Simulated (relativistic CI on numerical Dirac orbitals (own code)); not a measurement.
# Radial parameters of Am²⁰⁺

Computed by Dirac-Coulomb-Breit CI, KLI orbitals optimised for each configuration, model QED (radiative potential, 1s self-energy scaled to tabulated hydrogen-like ionisation energies), unscaled Slater integrals (own radial code, finite nucleus).

Slater integrals F^k, G^k are unscaled and averaged over j, outside the closed core [Kr] 4d10 4f14; ζ comes from projecting the Hamiltonian with its Breit term on Σ l·s of the shell.

- 5s2 5p6 5d7: F^2(5d,5d) = 139520, F^4(5d,5d) = 96250, ζ(5d) = 38922 cm⁻¹; <r>(5d) = 0.7523, <r^2>(5d) = 0.6359 (bohr units).
- 5s2 5p6 5d6 5f: F^2(5d,5d) = 139650, F^4(5d,5d) = 96333, ζ(5d) = 39149, F^2(5d,5f) = 126450, F^4(5d,5f) = 85756, G^1(5d,5f) = 156380, G^3(5d,5f) = 99693, G^5(5d,5f) = 72523, ζ(5f) = 5351.1 cm⁻¹; <r>(5d) = 0.7514, <r^2>(5d) = 0.6344, <r>(5f) = 0.858, <r^2>(5f) = 0.8341 (bohr units).
- 5s2 5p5 5d8: ζ(5p) = 396750, F^2(5d,5d) = 139630, F^4(5d,5d) = 96325, F^2(5p,5d) = 144990, G^1(5p,5d) = 179420, G^3(5p,5d) = 114440, ζ(5d) = 39154 cm⁻¹; <r>(5p) = 0.6726, <r^2>(5p) = 0.5066, <r>(5d) = 0.7515, <r^2>(5d) = 0.6346 (bohr units).

Problem. Give the Racah parameters of the d shell in 5s2 5p6 5d7.

Solution. B = F²/49 − 5F⁴/441 = 1756 cm⁻¹ and C = 35F⁴/441 = 7639 cm⁻¹.

In this model ζ of a weakly bound d, f or g electron outside closed shells comes out too small, for d by up to a factor of two or three and at times with the wrong sign; that of an outer p electron is too small as well.

Averages of the first 10 configurations, taken without configuration mixing, which lowers the lowest level and can move excited configurations by several eV; other configurations of the list can lie among them:

```csv
Configuration,Parity,States,Average energy above the lowest level (eV)
5s2 5p6 5d7,even,120,17.6
5s2 5p6 5d6 5f,odd,2940,152.9
5s2 5p5 5d8,odd,270,164.4
5s2 5p6 5d6 6s,even,420,137.1
5s2 5p4 5d9,even,150,313.3
5s2 5p6 5d6 5g,even,3780,270.0
5s 5p6 5d8,even,90,289.1
5s2 5p6 5d6 6p,odd,1260,184.5
5s2 5p6 5d5 6s2,even,252,260.1
5s2 5p6 5d5 5f 6s,odd,7056,273.9
```

Run time: the run behind this took 1.7 s (wall time) on one thread (processor not recorded).
